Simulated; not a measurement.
Te3+, configuration [Kr] 4d9 5s2 5p1 5d1 (not the ground configuration). Calculated with a radial shooting solver on a logarithmic mesh with Libxc functionals: scalar-relativistic Kohn-Sham, r2SCAN, spin-polarised, spherical densities, finite nucleus; open shells are filled with parallel spins first (spin-orbit coupling, left out, can overturn this in heavy ions); meta-GGA in the generalised Kohn-Sham scheme; Fermi nuclear charge, rms radius 4.7423 fm.

Unscreened Slater integrals over Kohn-Sham orbitals (eV). They are taken over the spin-up orbitals.

\begin{tabular}{lr}
integral & value \\ \hline
F0(5d,5d) & 8.5602 \\
F2(5d,5d) & 4.6102 \\
F4(5d,5d) & 3.1161 \\
F0(5d,5p) & 9.6237 \\
F2(5d,5p) & 4.8073 \\
G1(5d,5p) & 5.5278 \\
G3(5d,5p) & 3.4818 \\
F0(5d,5s) & 9.9727 \\
G2(5d,5s) & 3.4884 \\
F0(5d,4d) & 10.985 \\
F2(5d,4d) & 2.3679 \\
F4(5d,4d) & 1.0352 \\
G0(5d,4d) & 0.58803 \\
G2(5d,4d) & 0.70304 \\
G4(5d,4d) & 0.57280 \\
F0(5p,5p) & 11.457 \\
F2(5p,5p) & 6.2646 \\
F0(5p,5s) & 12.164 \\
G1(5p,5s) & 8.2036 \\
F0(5p,4d) & 14.170 \\
F2(5p,4d) & 4.1670 \\
G1(5p,4d) & 1.3210 \\
G3(5p,4d) & 1.2394 \\
F0(5s,5s) & 13.079 \\
F0(5s,4d) & 15.879 \\
G2(5s,4d) & 2.0123 \\
F0(4d,4d) & 26.058 \\
F2(4d,4d) & 13.248 \\
F4(4d,4d) & 8.8060 \\
\end{tabular}

Derived for the open shells (J is the average intra-shell exchange parameter used in DFT+U). 4d: Racah B = F2/49 - 5 F4/441 = 0.1705 eV, C = 35 F4/441 = 0.6989 eV, C/B = 4.10, F4/F2 = 0.665, J = (F2 + F4)/14 = 1.575 eV. 5p: J = F2/5 = 1.253 eV. 5d: Racah B = F2/49 - 5 F4/441 = 0.05876 eV, C = 35 F4/441 = 0.2473 eV, C/B = 4.21, F4/F2 = 0.676, J = (F2 + F4)/14 = 0.5519 eV.

Timing: the run behind this took 0.28 s of wall time on one thread (processor not recorded).
